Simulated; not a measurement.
Isomers of CH7GeNSi, relaxed with PBE0-D4/def2-TZVP; electronic energies, one conformer each and not always the lowest. Functionals use def2-TZVPP; CBS adds triple-zeta CCSD(T) − MP2 to the MP2 limit of def2-TZVPP and def2-QZVPP.

Outer-core shells of Ge are correlated without core-valence functions. Scalar relativity is left out up to krypton. Spin–orbit coupling is left out.

(1) Order them by energy at frozen-core CCSD(T)/CBS, lowest first. (Best estimate.)
A. `[SiH3][CH]1[NH][GeH2]1`
B. `C=N[SiH2][GeH3]`
C. `C1[NH][GeH2][SiH2]1`
D. `[CH2]1[SiH2][NH][GeH2]1`
E. `[GeH3][SiH]1CN1`
F. `[SiH3]/N=[CH]\[GeH3]`
G. `[SiH3][GeH]1[CH2][NH]1`

(2) How do HF/CBS(def2), ωB97M-V, B2PLYP, B3LYP place them (kcal/mol, against `[CH2]1[SiH2][NH][GeH2]1`)? (An estimate is asked.)

## Answers

(1) D (0.0 kcal/mol), B (32.4 kcal/mol), C (35.4 kcal/mol), F (42.5 kcal/mol), E (43.6 kcal/mol), G (50.8 kcal/mol), A (56.4 kcal/mol).

(2) The program gave:
```tsv
isomer	HF/CBS(def2)	ωB97M-V	B2PLYP	B3LYP
`[SiH3][CH]1[NH][GeH2]1`	63.0	58.1	56.7	55.3
`C1[NH][GeH2][SiH2]1`	37.8	34.7	34.6	32.5
`[GeH3][SiH]1CN1`	46.9	42.4	41.9	38.8
`[SiH3]/N=[CH]\[GeH3]`	36.7	42.0	38.9	35.5
`C=N[SiH2][GeH3]`	26.4	32.0	29.0	25.1
`[SiH3][GeH]1[CH2][NH]1`	59.2	52.9	50.5	48.2
```

B3LYP here is the variant with VWN-RPA as its local correlation; programs differ in this.

Wall-clock times of runs on species here (11 atoms): PBE0-D4/def2-TZVPP single point (7 runs), 3.4 to 14 s each; wB97M-V/def2-TZVPP single point (7 runs), 13 to 43 s each; PBE0-D4/def2-TZVP relaxation (7 runs), 25 s to 2.7 min each; PBE0-D4/def2-TZVP vibrational analysis (3 runs), 2.6 to 6.3 min each. They ran on 4 threads of Arm Neoverse V1 (where recorded). Some hosts were shared with other jobs. The program was a development build.
